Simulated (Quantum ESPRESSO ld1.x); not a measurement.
All-electron atom: At2+ in [Xe] 4f14 5d10 6s1.75 6p3.25 (fractional occupations, a model configuration).

Calculated with ld1.x of Quantum ESPRESSO 7.5: Dirac Kohn-Sham, revPBE, spin-unpolarised, spherical densities, point nucleus; open shells fill j = l - 1/2 first.

Energy parts (eV):
total: -623875
kinetic: 736938
electron-nucleus: -1586279
Hartree: 236774
exchange-correlation: -11309

Orbitals (lengths in bohr, moments of r in powers of bohr; <r^-3> diverges for s and p1/2):
| orbital | occ. | eigenvalue (eV) | <r^-3> | <r^2> |
|---|---|---|---|---|
| 1s1/2 | 2 | -95779.4 | - | 0.0003248 |
| 2s1/2 | 2 | -17362.1 | - | 0.004850 |
| 2p1/2 | 2 | -16692.8 | - | 0.003395 |
| 2p3/2 | 4 | -14092.2 | 26570 | 0.004571 |
| 3s1/2 | 2 | -4249.59 | - | 0.03139 |
| 3p1/2 | 2 | -3947.44 | - | 0.02843 |
| 3p3/2 | 4 | -3361.13 | 6369 | 0.03470 |
| 3d3/2 | 4 | -2871.26 | 1123 | 0.02633 |
| 3d5/2 | 6 | -2748.02 | 901.4 | 0.02801 |
| 4s1/2 | 2 | -1015.18 | - | 0.1489 |
| 4p1/2 | 2 | -882.759 | - | 0.1503 |
| 4p3/2 | 4 | -736.357 | 1601 | 0.1802 |
| 4d3/2 | 4 | -522.303 | 258.9 | 0.1847 |
| 4d5/2 | 6 | -495.012 | 202.8 | 0.1947 |
| 4f5/2 | 6 | -216.116 | 46.53 | 0.2044 |
| 4f7/2 | 8 | -209.622 | 43.93 | 0.2101 |
| 5s1/2 | 2 | -204.539 | - | 0.6974 |
| 5p1/2 | 2 | -157.303 | - | 0.7842 |
| 5p3/2 | 4 | -127.506 | 322.3 | 0.9528 |
| 5d3/2 | 4 | -60.4273 | 38.16 | 1.383 |
| 5d5/2 | 6 | -56.4942 | 29.28 | 1.476 |
| 6s1/2 | 1.75 | -36.8025 | - | 3.995 |
| 6p1/2 | 2 | -25.5431 | - | 5.372 |
| 6p3/2 | 1.25 | -21.7873 | 39.85 | 6.662 |

The highest occupied level is 6p3/2 at -21.787 eV. Summed over all electrons, <r^2> = 53.92 bohr^2, which gives a Langevin (diamagnetic) susceptibility term of -42.7 x 10^-6 cm^3/mol.

Run time: the calculation behind this took 0.83 s on one thread (processor not recorded).
